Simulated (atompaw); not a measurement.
**Building the PAW (atompaw) potential for Cu (Z = 29) (PBE, scalar-relativistic).**

copper, PAW, made with atompaw 4.2.0.5 (PBE, scalar-relativistic). Core [Ne], reference 3s2 3p6 3d8 4s0 4p0 (charge +3). Waves: 3s (bound); 4s (bound, empty); 3p (bound); 4p (bound, empty); 3d (bound); 3d channel at -3.15 Ry. Local part: vpsmatchnc scheme with l = 3 at 0.5 Ry, radius 1.00 bohr. Core correction: smooth core density matched at 1.00 bohr. Augmentation charge: besselshape compensation charge, radius 1.15 bohr; PAW radius 1.45 bohr; waves and projectors: bloechl.

(1) Estimate the cutoffs (Ry, on a coarse ladder) from which the occupation-weighted sum of valence levels, in a spherical-Bessel basis at the reference potential, stays within 10 and 1 mRy of its value at 400 Ry.

(2) What does a ghost test show?

(3) Is the overlap operator S = 1 + Σ q|β⟩⟨β| positive definite (Bessel basis up to 400 Ry)?

(4) Which valence shell sets the plane-wave cutoff?

## Answers

(1) 300 Ry and over 300 Ry.

(2) No extra level below or beside the all-electron valence levels (s, p, d, f tested).

(3) Barely: its lowest eigenvalue is 0.005 (d channel).

(4) 3s: its level needs over 300 Ry to come within 1 mRy, against 300 Ry for 3p.

Cost: the atompaw run behind this needed 1.3 s of wall time on one thread (processor not recorded).
